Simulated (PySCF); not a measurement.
Positional isomers: butadiene amino+boryl. Gas-phase values, no solvent. One relaxed conformer stands for each flexible species; it need not be the lowest. Strings in code marks are SMILES. All members: neutral, multiplicity 1. Level: PBE0-D4/def2-TZVP (PySCF), beside PBE-D3(BJ)/def2-TZVP // PBE0-D4/def2-TZVP (PySCF) at the same geometries. 

```json
[
 {"species": "`B/C(N)=C/C=C`", "HOMO–LUMO gap, PBE (eV)": "2.08", "HOMO–LUMO gap, PBE0-D4 (eV)": "3.81"},
 {"species": "`BC(=C)C(=C)N`", "HOMO–LUMO gap, PBE (eV)": "2.22", "HOMO–LUMO gap, PBE0-D4 (eV)": "4.16"},
 {"species": "`B/C=C/C(=C)N`", "HOMO–LUMO gap, PBE (eV)": "2.41", "HOMO–LUMO gap, PBE0-D4 (eV)": "4.26"},
 {"species": "`B/C=C\\C=C/N`", "HOMO–LUMO gap, PBE (eV)": "2.49", "HOMO–LUMO gap, PBE0-D4 (eV)": "4.17"},
 {"species": "`B/C=C/C=C\\N`", "HOMO–LUMO gap, PBE (eV)": "2.63", "HOMO–LUMO gap, PBE0-D4 (eV)": "withheld"},
 {"species": "`B/C=C/C=C/N`", "HOMO–LUMO gap, PBE (eV)": "2.81", "HOMO–LUMO gap, PBE0-D4 (eV)": "4.48"},
 {"species": "`B/C=C(/N)C=C`", "HOMO–LUMO gap, PBE (eV)": "3.02", "HOMO–LUMO gap, PBE0-D4 (eV)": "4.82"}
]
```

Fit y = a + b·x, y being the HOMO–LUMO gap at the first level, to the 6 complete rows by least squares, with x = the PBE value in eV. Give a, b and the rms residual, and predict the withheld value.

Means of the 6 rows: x̄ = 2.505, ȳ = 4.2833 eV. Σ(x − x̄)² = 0.62935 and Σ(x − x̄)(y − ȳ) = 0.5766, so b = 0.916 and a = ȳ − b·x̄ = 1.989 eV. The rms residual is 0.092 eV. At x = 2.63 the line gives 4.40 eV. The run for `B/C=C/C=C\N` gave 4.30 eV, so the line is off by 0.10 eV, within twice the rms residual.

Codes: PySCF.
